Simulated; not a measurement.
Ionisation ladder of mercury, from Hg LXVII to Hg LXXV. Each ion is in the ground configuration listed by NIST, and IE = E(next ion) - E(this ion). Method: non-relativistic Kohn-Sham, TPSS, spin-polarised, spherical densities, point nucleus; open shells are filled with parallel spins first (spin-orbit coupling, left out, can overturn this in heavy ions); meta-GGA in the generalised Kohn-Sham scheme; relativity is left out, which matters for an element this heavy; computed with a radial shooting solver on a logarithmic mesh with Libxc functionals.

[
 {"species": "Hg LXVII", "configuration": "[Ne] 3s2 3p2", "E (hartree)": "-13232.7511", "IE, Delta-SCF (eV)": "7354.0", "<r> HOMO (bohr)": "0.173", "IE, NIST (eV)": "8010", "kind": "theory", "error (eV)": "-656.0"},
 {"species": "Hg LXVIII", "configuration": "[Ne] 3s2 3p1", "E (hartree)": "-12962.4950", "IE, Delta-SCF (eV)": "7478.9", "<r> HOMO (bohr)": "0.173", "IE, NIST (eV)": "8160", "kind": "theory", "error (eV)": "-681.1"},
 {"species": "Hg LXIX", "configuration": "[Ne] 3s2", "E (hartree)": "-12687.6515", "IE, Delta-SCF (eV)": "7738.3", "<r> HOMO (bohr)": "0.183", "IE, NIST (eV)": "8470", "kind": "theory", "error (eV)": "-731.7"},
 {"species": "Hg LXX", "configuration": "[Ne] 3s1", "E (hartree)": "-12403.2738", "IE, Delta-SCF (eV)": "7871.0", "<r> HOMO (bohr)": "0.182", "IE, NIST (eV)": "8620", "kind": "theory", "error (eV)": "-749.0"},
 {"species": "Hg LXXI", "configuration": "[Ne]", "E (hartree)": "-12114.0192", "IE, Delta-SCF (eV)": "18325.4", "<r> HOMO (bohr)": "0.0661", "IE, NIST (eV)": "18550", "kind": "theory", "error (eV)": "-224.6"},
 {"species": "Hg LXXII", "configuration": "[He] 2s2 2p5", "E (hartree)": "-11440.5740", "IE, Delta-SCF (eV)": "18661.8", "<r> HOMO (bohr)": "0.0658", "IE, NIST (eV)": "18910", "kind": "theory", "error (eV)": "-248.2"},
 {"species": "Hg LXXIII", "configuration": "[He] 2s2 2p4", "E (hartree)": "-10754.7671", "IE, Delta-SCF (eV)": "18988.9", "<r> HOMO (bohr)": "0.0655", "IE, NIST (eV)": "19310", "kind": "theory", "error (eV)": "-321.1"},
 {"species": "Hg LXXIV", "configuration": "[He] 2s2 2p3", "E (hartree)": "-10056.9394", "IE, Delta-SCF (eV)": "19443.9", "<r> HOMO (bohr)": "0.0650", "IE, NIST (eV)": "19680", "kind": "theory", "error (eV)": "-236.1"},
 {"species": "Hg LXXV", "configuration": "[He] 2s2 2p2", "E (hartree)": "-9342.3896", "IE, Delta-SCF (eV)": "19788.7", "<r> HOMO (bohr)": "0.0647", "IE, NIST (eV)": "22120", "kind": "theory", "error (eV)": "-2331.3"}
]

Reference values: NIST Atomic Spectra Database (exp. = measured, semi-emp. = semi-empirical, theory = theoretical value adopted there). The ionisation energy per charge of the ion left behind rises most, in proportion, at Hg LXXI ([Ne]), from 112.44 to 258.10 eV. Relativity is left out here, which matters for elements this heavy. Open shells are spherical and high-spin; term and fine-structure splittings are not resolved.

Timing: 10 timed runs behind this needed 0.05 to 0.08 s of wall time each (median 0.06 s), on one thread (processor not recorded).
